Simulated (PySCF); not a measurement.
The 34-electron isoelectronic series, spin-free X2C

Calculated with PySCF 2.14 from differences of total energies of unrestricted determinants, without spin-orbit coupling. Each ion has its own even-tempered basis scaled to its charge (19s14p8d4f4g for the first); frozen: [Ne]. Ionisation energies in eV.

```json
{"ion": "Lu³⁷⁺", "configuration": "[Ar] 3d10 4s2 4p4 (3P)", "UHF": "1711.0", "MP2 (outer shells)": "1712.5", "NIST (with spin-orbit, Breit and QED)": "1696 ± 4 (t)"}
{"ion": "Re⁴¹⁺", "configuration": "[Ar] 3d10 4s2 4p4 (3P)", "UHF": "2047.2", "MP2 (outer shells)": "2048.8", "NIST (with spin-orbit, Breit and QED)": "2025 ± 4 (t)"}
{"ion": "Hg⁴⁶⁺", "configuration": "[Ar] 3d10 4s2 4p4 (3P)", "UHF": "2511.4", "MP2 (outer shells)": "2512.9", "NIST (with spin-orbit, Breit and QED)": "2478 ± 4 (t)"}
{"ion": "Tl⁴⁷⁺", "configuration": "[Ar] 3d10 4s2 4p4 (3P)", "UHF": "2610.1", "MP2 (outer shells)": "2611.7", "NIST (with spin-orbit, Breit and QED)": "2574 ± 4 (t)"}
{"ion": "Bi⁴⁹⁺", "configuration": "[Ar] 3d10 4s2 4p4 (3P)", "UHF": "2813.7", "MP2 (outer shells)": "2815.3", "NIST (with spin-orbit, Breit and QED)": "2771 ± 4 (t)"}
{"ion": "Rn⁵²⁺", "configuration": "[Ar] 3d10 4s2 4p4 (3P)", "UHF": "3134.2", "MP2 (outer shells)": "3135.8", "NIST (with spin-orbit, Breit and QED)": "3082 ± 4 (t)"}
{"ion": "Fm⁶⁶⁺", "configuration": "[Ar] 3d10 4s2 4p4 (3P)", "UHF": "4881.5", "MP2 (outer shells)": "4883.2", "NIST (with spin-orbit, Breit and QED)": "4760 ± 40 (t)"}
{"ion": "Md⁶⁷⁺", "configuration": "[Ar] 3d10 4s2 4p4 (3P)", "UHF": "5022.2", "MP2 (outer shells)": "5023.8", "NIST (with spin-orbit, Breit and QED)": "4890 ± 40 (t)"}
{"ion": "No⁶⁸⁺", "configuration": "[Ar] 3d10 4s2 4p4 (3P)", "UHF": "5166.2", "MP2 (outer shells)": "5167.9", "NIST (with spin-orbit, Breit and QED)": "5030 ± 50 (t)"}
```

Question: Interpolate the row of Pt⁴⁴⁺.

Answer: configuration [Ar] 3d10 4s2 4p4 (3P); UHF 2319.8; MP2 (outer shells) 2321.3; NIST (with spin-orbit, Breit and QED) 2291 ± 4 (t).

Each ion has its own basis, which adds noise of up to about 0.1 % along the series.

NIST values marked (s) are semi-empirical, (t) theoretical. Open shells are high-spin determinants of the terms that Hund's rules give; for the heavier ions, far from LS coupling, these are not the ground levels.

Spin-orbit coupling of the open shells is absent from the calculated values and included in NIST's; it grows fast with Z.
